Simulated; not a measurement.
Sg1.75+, configuration [Rn] 5f14 7s2 6d(up 1.25, down 1) (fractional occupations, a model configuration). Method: scalar-relativistic Kohn-Sham, LDA (Slater exchange, Perdew-Wang correlation), spin-polarised, spherical densities, finite nucleus; Fermi nuclear charge, rms radius 5.97 fm (estimated from 0.836 A^(1/3) + 0.57 fm); computed with a radial shooting solver on a logarithmic mesh with Libxc functionals.

Normalised radial functions P(r) = r R(r), r in bohr:

r,6d down
0.001634,0.0001
0.00262,0.0002
0.004166,0.0007
0.006626,0.0023
0.01054,0.0073
0.01676,0.0216
0.02687,0.0575
0.04274,0.1221
0.06797,0.1761
0.1081,0.0863
0.1733,-0.1786
0.2756,-0.1585
0.4384,0.2849
0.6972,0.1887
1.118,-0.5120
1.778,-0.7760
2.827,-0.4768
4.497,-0.1270
7.209,-0.0093

6d down: eigenvalue -19.143 eV, 3 radial nodes at r = 0.128, 0.329, 0.799 bohr, <r> = 2.05 bohr, 90 % of the charge inside 3.09 bohr.

Time and hardware: the run behind this needed 0.47 s of wall time on one thread (processor not recorded).
